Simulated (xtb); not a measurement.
GeI₃, charge +1, singlet, at a GFN2-xTB geometry (a state made from the parent by changing its charge).

Input for xtb:
```
$ xtb mol.xyz --gfn 0 --chrg 1 --json

# file mol.xyz
4

I      2.30364663    -0.96409997     0.05148080
Ge     0.00000000     0.00000000     0.00000000
I     -1.98717143    -1.51324802    -0.01252948
I     -0.31647520     2.47734799    -0.03895132
```

**Question.** Give the partial charges in atom order at the level GFN0-xTB (xtb).

**Answer.** I1 0.05, Ge2 0.84, I3 0.05, I4 0.05

**Question.** What is the computed total energy (GFN0-xTB)?

**Answer.** -10.835476 Ha

**Question.** Give the HOMO-LUMO gap at the level GFN0-xTB.

**Answer.** 3.49 eV
